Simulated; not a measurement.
The mean radii <r> (bohr) of the occupied orbitals of an atom or ion are listed with their occupations. Method: scalar-relativistic Kohn-Sham, PBE, spin-polarised, spherical densities, point nucleus; computed with a radial shooting solver on a logarithmic mesh with Libxc functionals.

orbital  occ.      <r>
1s down     1  0.01236
1s up       1  0.01236
2s up       1  0.05189
2s down     1  0.05189
2p up       3  0.04936
2p down     3  0.04936
3s up       1   0.1341
3s down     1   0.1341
3p up       3   0.1401
3p down     3   0.1400
3d up       5   0.1278
3d down     5   0.1278
4s up       1   0.2885
4s down     1   0.2886
4p up       3   0.3140
4p down     3   0.3140
4d up       5   0.3247
4d down     5   0.3246
4f up       7   0.3156
4f down     7   0.3155
5s up       1   0.5888
5s down     1   0.5871
5p up       3   0.6661
5p down     3   0.6640
5d up       5   0.7676
5d down     5   0.7655
6s up       1    1.257
6s down     1    1.266
6p up       3    1.538
6p down     3    1.557
5f up       7    1.056
6d up       2    2.171

Name the element and its charge. Open shells, if any, are filled with parallel spins first.

Answer. Z = 98, californium, charge +3: Cf3+ in [Rn] 5f7 6d2. The 1s radius gives Z: for a bare nucleus <r> = (2 gamma + 1)/(2Z) with gamma = sqrt(1 - (Z/c)^2), 0.01223 bohr for Z = 98, and screening makes it slightly larger (0.01236 here). The occupations add up to 95, and the charge is Z minus that.

Time and hardware: the run behind this needed 0.34 s (wall time) on one thread (processor not recorded).
